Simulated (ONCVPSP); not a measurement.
**beryllium (Be): excitation energies, all-electron against ONCV**

beryllium, optimised norm-conserving Vanderbilt (ONCV), made with ONCVPSP 4.0.1 (LDA (Perdew-Zunger), scalar-relativistic). Core [He], reference 2s2. Waves: 2s: rc 2.20 bohr, ncon 4, nbas 9, qcut 3.7 1/bohr, 1 projector; p scattering state at 0.47 Ha: rc 1.70 bohr, ncon 4, nbas 8, qcut 4.6 1/bohr, 2 projectors, debl 1.6 Ha; d scattering state at 0.25 Ha: rc 2.02 bohr, ncon 4, nbas 9, qcut 3.3 1/bohr, 2 projectors, debl 3.3 Ha. Local part: polynomial inside 1.10 bohr (lpopt 5, dvloc0 0 Ha). Core correction: Teter function, fcfact 5.5, rcfact 1.3.

In the p channel the program set the typed energies aside and used 0.050, 1.650 Ha.

Energies are relative to the spin-unpolarised reference configuration 2s2; without spin polarisation the order of configurations can differ from experiment.

```
valence configuration  charge  ΔE all-electron (eV)  error AE − PS (meV)
                  2s1      +1                 9.520                 +7.1
                2s1.5    +0.5                 3.752                 +1.5
              2s1 2p1       0                 3.519                 +1.2
              2s0 2p1      +1                13.334                 -3.4
```

Note: ghosts flagged at negative energy: d at -195.5 eV; no localised positive-energy state flagged. A true bound ghost makes a file unfit for plane-wave use.

Timing: the ONCVPSP run behind this took 3 s (wall time) on one thread (processor not recorded).
